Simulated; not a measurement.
Reactions of `[OH][Ga]([F])[Br]`.

Calculated with an electronic-structure code (gas phase, PBE0-D4/def2-TZVP geometries, no zero-point term in ΔE). CCSD(T)/CBS is the MP2 limit (def2-TZVPP, def2-QZVPP) plus CCSD(T) − MP2 in def2-TZVPP, frozen cores. This one scheme is used for every species, atoms too. DFT in def2-TZVPP. Open shells (•) are unrestricted, without spin–orbit coupling. Spin–orbit coupling would lower the free atoms: clearly for Br. Bonds to Br, Ga, Sc, Se are less sure, by a few kJ/mol each and by 10 to 20 or more in all where they break to atoms, as the def2 sets lack core-valence functions. Scalar relativity is left out up to krypton. Each species was taken in one conformer, which may not be the lowest.

| reaction | CCSD(T)/CBS(def2) (kJ/mol) |
| --- | --- |
| `[OH][Ga]([F])[Br]` + HCl → `[F][Ga]([Cl])[Br]` + H₂O | -55 |
| `[OH][Ga]([F])[Br]` + HBr → `[OH][Ga]([Br])[Br]` + H–F | -52 |
| `[OH][Ga]([F])[Br]` → Br• + `[OH][Ga][F]`• | 398 |
| `[OH][Ga]([F])[Br]` + `FC[SiH2]F` → `[F][Ga]([F])[Br]` + `OC[SiH2]F` | -19 |
| `[OH][Ga]([F])[Br]` + `C[O][Sc]([Cl])[O][SiH3]` → `C[O][Ga]([OH])[Br]` + `[F][Sc]([Cl])[O][SiH3]` | -14 |
| `[OH][Ga]([F])[Br]` + `[NH2][AlH][CH2][SiH3]` → `[OH][Ga]([F])[CH2][SiH3]` + `[NH2][AlH][Br]` | ? |
| `[OH][Ga]([F])[Br]` + `[CH3][Al]([OH])[SiH2]O` → `[OH][Ga]([OH])[Br]` + `[CH3][Al]([OH])[SiH2]F` | -30 |
| `[OH][Ga]([F])[Br]` + `SC=[Se]` → `[F][GaH][Br]` + `OC(S)=[Se]` | ? |

Question: Fill in the missing values. (Best estimate.)

Answer: the program gave: `[OH][Ga]([F])[Br]` + `[NH2][AlH][CH2][SiH3]` → `[OH][Ga]([F])[CH2][SiH3]` + `[NH2][AlH][Br]`: -50.5 kJ/mol; `[OH][Ga]([F])[Br]` + `SC=[Se]` → `[F][GaH][Br]` + `OC(S)=[Se]`: +75.1 kJ/mol.

Largest T1 diagnostic: 0.018, for `[OH][Ga][F]`•.

Wall-clock times of runs on species here (2 to 12 atoms): CCSD(T)/def2-QZVPP single point (4 runs), 0.75 to 6.5 s each on 2 threads; PBE0-D4/def2-TZVP vibrational analysis (21 runs), 0.8 s to 9.2 min each on 2 to 4 threads, plus one NVIDIA H100 GPU for 3 of the runs. They ran on various AMD EPYC and Arm Neoverse processors (where recorded). Some hosts and some GPUs were shared, and the program was a development build.
